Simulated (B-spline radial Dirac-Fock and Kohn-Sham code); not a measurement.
The K (1s) hole of lawrencium ions: width and yield against charge

These are calculated numbers from a radial B-spline solver; the model is independent-particle rates on relativistic LDA orbitals of the hole state (multipoles up to L = 3, Coulomb Auger matrix elements, transition energies from Dirac-Fock). Tabulated ground configurations, configuration averages; single configurations, so decays that open only by mixing (as 1s 2s² with 1s 2p² in Be-like ions) are missing and such tiny yields are far too low.

| ion | configuration | radiative (eV) | non-radiative (eV) | yield |
| --- | --- | --- | --- | --- |
| Lr | [Rn] 5f14 7s2 7p1 | 142 | 2.60 | 0.982 |
| Lr⁺ | [Rn] 5f14 7s2 | 142 | 2.60 | 0.982 |
| Lr²⁺ | [Rn] 5f14 7s1 | 142 | 2.60 | 0.982 |
| Lr³⁺ | [Rn] 5f14 | 142 | 2.60 | 0.982 |
| Lr⁴⁺ | [Rn] 5f13 | 142 | 2.60 | 0.982 |
| Lr⁵⁺ | [Rn] 5f12 | 142 | 2.60 | 0.982 |
| Lr⁶⁺ | [Rn] 5f11 | 142 | 2.60 | 0.982 |
| Lr⁷⁺ | [Rn] 5f10 | 142 | 2.60 | 0.982 |
